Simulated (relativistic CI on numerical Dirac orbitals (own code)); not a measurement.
Calculated at this level of theory: Dirac-Coulomb-Breit CI, orbitals from a KLI potential per configuration, QED by a radiative potential, unscaled Slater integrals (own radial code, finite nucleus).

Configuration list (outside the closed core [Kr]): 4d10 4f14 5s, 4d10 4f14 5p, 4d10 4f14 5d, 4d10 4f13 5s2, 4d10 4f14 5f, 4d10 4f14 5g, 4d10 4f13 5s 5p, 4d9 4f14 5s2, 4d10 4f14 6s, 4d10 4f13 5s 5d, 4d10 4f14 6p, 4d9 4f14 5s 5p, 4d10 4f13 5s 5f, 4d10 4f14 6d, 4d10 4f13 5s 6s, 4d10 4f14 6f, 4d10 4f13 5s 5g. Double excitations out of closed p, d and f shells are left out; levels of such configurations are missing from the list, as are those of other unlisted configurations, and high levels can miss mixing partners.

At this charge energies of transitions that change n are usually good to better than 1 %, and those within a shell (Δn = 0) to a few per cent.

Outline of the computed level scheme of Mc LV. Lowest level of each configuration: 4d10 4f14 5s 2S_1/2 at 0.00 eV; 4d10 4f14 5p 2P°_1/2 at 120.15 eV; 4d10 4f13 5s2 2F°_7/2 at 423.98 eV; 4d10 4f13 5s 5p 4D_7/2 at 530.83 eV; 4d10 4f14 5d 2D_3/2 at 637.51 eV; 4d10 4f14 5f 2F°_5/2 at 911.68 eV; 4d9 4f14 5s2 2D_5/2 at 984.25 eV; 4d10 4f13 5s 5d 4P°_5/2 at 1050.77 eV; 4d10 4f14 6s 2S_1/2 at 1081.48 eV.

Some strong electric-dipole decays among the lowest 43 levels: 4d10 4f14 6s 2S_1/2 → 4d10 4f14 5p 2P°_3/2 (1.2e+13 s⁻¹); 4d10 4f14 5d 2D_3/2 → 4d10 4f14 5p 2P°_1/2 (7.9e+12 s⁻¹); 4d10 4f13 5s 5d 2H°_11/2 → 4d10 4f13 5s 5p 2G_9/2 (7.8e+12 s⁻¹); 4d10 4f13 5s 5p 2F_7/2 → 4d10 4f13 5s2 2F°_7/2 (7.7e+12 s⁻¹); 4d9 4f14 5s2 2D_5/2 → 4d10 4f13 5s2 2F°_7/2 (7.6e+12 s⁻¹); 4d10 4f13 5s 5p 2F_5/2 → 4d10 4f13 5s2 2F°_5/2 (7.6e+12 s⁻¹); 4d10 4f13 5s 5p 2G_9/2 → 4d10 4f13 5s2 2F°_7/2 (7.4e+12 s⁻¹); 4d10 4f13 5s 5p 2G_7/2 → 4d10 4f13 5s2 2F°_5/2 (7.4e+12 s⁻¹).

LS names give the leading component of a level, which can be under half, so a name can repeat, a term be missing and a line seem to break the LS rules.

Timing: the run behind this took 1.3 s of wall time on one thread of Arm Neoverse V1. The host was shared with other jobs, which can slow a run.
